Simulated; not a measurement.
Consider the ligand exchange at the Sn–C bond: `C#C[CH](Cl)[SnH3]` + H–F → `[F][SnH3]` + `C#CCCl`.

Calculated with an electronic-structure code (gas phase, PBE0-D4/def2-TZVP geometries, no zero-point term in ΔE). CBS: MP2 limit from def2 TZ/QZ plus the TZ coupled-cluster correction, frozen cores. This one scheme is used for every species. DFT in def2-TZVPP. B3LYP here is the variant with VWN-RPA as its local correlation; programs differ in this. def2 core potentials past Kr. For Sn outer-core shells are correlated without core-valence functions, which leaves a few kJ/mol of doubt a bond.

CCSD(T)/CBS gives -65.2 kJ/mol.

Another level gave -80.0 kJ/mol. Which?
A. PBE-D4/def2-TZVPP
B. B3LYP/def2-TZVPP
C. ωB97M-V/def2-TZVPP
D. r2SCAN/def2-TZVPP

D. r2SCAN -80.0, ωB97M-V -75.8, PBE-D4 -68.6, B3LYP -90.6 kJ/mol.

Largest T1 diagnostic among the species: 0.014.

In def2-TZVPP, CCSD(T) changes the Hartree–Fock value by +40.2 kJ/mol (the triples alone add +5.1 kJ/mol) and MP2 changes it by +48.9 kJ/mol. The D4 term adds +13.6 kJ/mol with B3LYP and +7.5 kJ/mol with PBE0; it sums over pairs of atoms, weighted by their polarisabilities, and B3LYP, whose exchange is more repulsive, gets the larger term.

CCSD(T)/CBS has its own doubt, a few kJ/mol and more with outer-core shells, so smaller differences from it don't rank the levels.

Wall times of runs on species here (2 to 10 atoms): PBE0-D4/def2-TZVPP single point (4 runs), 0.15 to 2.9 s each on 2 to 4 threads; PBE0-D4/def2-TZVP vibrational analysis (3 runs), 1.2 to 43 s each on 2 threads. They ran on Arm Neoverse V2 or Intel Xeon Platinum 8581C (where recorded). Some hosts were shared, and the program was a development build.
